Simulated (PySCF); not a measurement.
A PySCF script (with the pyscf-properties extension) for the NMR shieldings of `F[C@@H]1[C@@H]2C[C@@H](O)[C@H]1C2`, C6H9FO, on a GFN2-xTB geometry:

```python
import basis_set_exchange as bse
import numpy as np
from pyscf import gto, dft
from pyscf.prop import nmr

atoms = """
O     2.191919    0.320213    0.480898
C     1.130773   -0.040410   -0.367239
C     0.219566    1.183493   -0.617949
C    -1.088068    0.647298   -0.034021
C    -0.602506   -0.018495    1.265799
C     0.099431   -0.979037    0.290384
C    -1.120505   -0.773618   -0.610622
F    -0.944880   -0.922846   -1.964037
H     2.719116   -0.461169    0.676469
H     1.515317   -0.467251   -1.303208
H     0.596640    2.047101   -0.074423
H     0.133626    1.424578   -1.675019
H    -1.955770    1.298222   -0.067602
H    -1.394406   -0.486465    1.844484
H     0.049232    0.574391    1.900818
H     0.439627   -1.968138    0.584377
H    -1.996109   -1.365836   -0.339018
"""
names = dict.fromkeys(["O", "C", "F", "H"], "pcSseg-1")
basis = {el: gto.basis.parse(bse.get_basis(n, elements=[el], fmt="nwchem")) for el, n in names.items()}
mol = gto.M(atom=atoms, basis=basis, charge=0, verbose=0)
mf = dft.RKS(mol, xc="PBE0")
mf.grids.level = 2
mf.grids.alignment = dft.numint.BLKSIZE   # the property module wants whole blocks of grid points
mf.conv_tol = 1e-9
mf.kernel()

calc = nmr.RKS(mf)   # GIAO
C = mf.mo_coeff
Co = C[:, mf.mo_occ > 0]
resp = mf.gen_response(singlet=True, hermi=2)
def vind(x):   # induced exchange potential for any number of trial vectors
    d = np.einsum("pi,xij,qj->xpq", C, 2 * x.reshape(-1, C.shape[1], Co.shape[1]), Co, optimize=True)
    return np.einsum("xpq,pi,qj->xij", resp(d - d.transpose(0, 2, 1)), C, Co, optimize=True).ravel()
mo1, _ = nmr.rhf.solve_mo1(calc, with_cphf=vind)
sigma = calc.kernel(mo1)
for i, s in enumerate(sigma):   # ppm
    print("%2d %-2s %9.2f" % (i, mol.atom_pure_symbol(i), np.trace(s) / 3))
```

Q: Give the expected output.

A: 
```
 0 O     289.99
 1 C     113.59
 2 C     151.53
 3 C     142.74
 4 C     164.51
 5 C     134.06
 6 C      94.44
 7 F     374.06
 8 H      31.51
 9 H      26.92
10 H      30.09
11 H      29.30
12 H      29.25
13 H      30.98
14 H      30.16
15 H      29.44
16 H      27.18
```

These numbers come from an equivalent density-fitted implementation of the same equations, which agrees with the script to about 0.01 ppm for H and up to a few tenths of a ppm for heavy atoms, so last digits may differ.

Q: Turn these shieldings into chemical shifts. Scale: H2O for $^{17}$O (336.08 ppm); $^{13}$C (186.93 ppm), $^{1}$H (31.72 ppm) against TMS; $^{19}$F (170.95 ppm) vs CFCl3 (reference shieldings calculated alike).

A: Averaging equivalent atoms: O 0: 46.1; C 6: 92.5; C 1: 73.3; C 5: 52.9; C 3: 44.2; C 2: 35.4; C 4: 22.4; F 7: -203.1; H 9: 4.79; H 16: 4.53; H 12: 2.47; H 11: 2.41; H 15: 2.28; H 10: 1.63; H 14: 1.56; H 13: 0.74; H 8: 0.21 ppm. Unscaled 19F shifts against computed CFCl3 carry errors that often reach 10 to 50 ppm. Experimental scales use liquid or dissolved standards, which lie at an offset from isolated H2O (liquid H2O: subtract about 36 ppm).

Size and cost of the density-fitted run: 181 basis functions, 43 s wall time on 1 thread of an Arm Neoverse N1, shared host; peak memory 0.88 GiB.
